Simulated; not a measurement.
Consider the ligand exchange at the Al–C bond: `C[CH]([AlH2])[AlH][SiH3]` + `[SiH3]N[SiH3]` → `[AlH2][N]([SiH3])[SiH3]` + `C[CH2][AlH][SiH3]`.

Computed with an electronic-structure code on PBE0-D4/def2-TZVP structures; ΔE is electronic, products minus reactants. CBS: MP2 limit from def2 TZ/QZ plus the TZ coupled-cluster correction, frozen cores. This one scheme is used for every species. Functionals use def2-TZVPP. B3LYP here is the variant with VWN-RPA as its local correlation; programs differ in this. Each species was taken in one conformer, which may not be the lowest.

```json
{"level": "PBE-D4", "ΔE (kJ/mol)": "-89.0", "difference from CCSD(T)/CBS": "6.9"}
{"level": "r2SCAN-D4", "ΔE (kJ/mol)": "-94.4", "difference from CCSD(T)/CBS": "1.5"}
{"level": "PBE0-D4", "ΔE (kJ/mol)": "-90.9", "difference from CCSD(T)/CBS": "5.0"}
{"level": "B3LYP-D4", "ΔE (kJ/mol)": "-96.6", "difference from CCSD(T)/CBS": "-0.7"}
{"level": "ωB97X-V", "ΔE (kJ/mol)": "-95.0", "difference from CCSD(T)/CBS": "0.9"}
{"level": "ωB97M-V", "ΔE (kJ/mol)": "-94.9", "difference from CCSD(T)/CBS": "1.0"}
{"level": "B2PLYP", "ΔE (kJ/mol)": "-96.9", "difference from CCSD(T)/CBS": "-1.0"}
{"level": "PBE", "ΔE (kJ/mol)": "-87.6", "difference from CCSD(T)/CBS": "8.3"}
{"level": "r2SCAN", "ΔE (kJ/mol)": "-94.3", "difference from CCSD(T)/CBS": "1.6"}
{"level": "PBE0", "ΔE (kJ/mol)": "-89.8", "difference from CCSD(T)/CBS": "6.1"}
{"level": "B3LYP", "ΔE (kJ/mol)": "-94.2", "difference from CCSD(T)/CBS": "1.7"}
{"level": "HF/def2-TZVPP", "ΔE (kJ/mol)": "-100.7", "difference from CCSD(T)/CBS": "-4.8"}
{"level": "MP2/def2-TZVPP", "ΔE (kJ/mol)": "-97.9", "difference from CCSD(T)/CBS": "-2.0"}
{"level": "SCS-MP2/def2-TZVPP", "ΔE (kJ/mol)": "-99.2", "difference from CCSD(T)/CBS": "-3.3"}
{"level": "CCSD/def2-TZVPP", "ΔE (kJ/mol)": "-97.9", "difference from CCSD(T)/CBS": "-2.0"}
{"level": "CCSD(T)/def2-TZVPP", "ΔE (kJ/mol)": "-97.2", "difference from CCSD(T)/CBS": "-1.3"}
{"level": "HF/def2-QZVPP", "ΔE (kJ/mol)": "-101.5", "difference from CCSD(T)/CBS": "-5.6"}
{"level": "MP2/def2-QZVPP", "ΔE (kJ/mol)": "-97.4", "difference from CCSD(T)/CBS": "-1.5"}
{"level": "SCS-MP2/def2-QZVPP", "ΔE (kJ/mol)": "-98.6", "difference from CCSD(T)/CBS": "-2.7"}
{"level": "HF/CBS(def2)", "ΔE (kJ/mol)": "-101.5", "difference from CCSD(T)/CBS": "-5.6"}
{"level": "MP2/CBS(def2)", "ΔE (kJ/mol)": "-96.6", "difference from CCSD(T)/CBS": "-0.7"}
{"level": "CCSD/CBS(def2)", "ΔE (kJ/mol)": "-96.5", "difference from CCSD(T)/CBS": "-0.6"}
{"level": "CCSD(T)/CBS", "ΔE (kJ/mol)": "-95.9", "difference from CCSD(T)/CBS": "0"}
```

Largest T1 diagnostic among the species: 0.012.

CCSD(T)/CBS has its own doubt, a few kJ/mol and more with outer-core shells, so smaller differences from it don't rank the levels.

Wall times of runs on species here (10 to 15 atoms): PBE-D4/def2-TZVPP single point (4 runs), 1.7 to 6.5 s each; B97M-V/def2-TZVPP single point (2 runs), 4.3 to 11 s each; r2SCAN-D4/def2-TZVPP single point (4 runs), 3 to 11 s each; wB97M-V/def2-TZVPP single point (4 runs), 7 to 25 s each; PBE0-D4/def2-TZVP relaxation (4 runs), 16 s to 2.7 min each; PBE0-D4/def2-TZVP vibrational analysis (2 runs), 86 s to 2.8 min each. They ran on 2 to 4 threads of various Arm Neoverse and Intel Xeon processors (where recorded). Some hosts were shared, so the times are rough. The program was a development build.
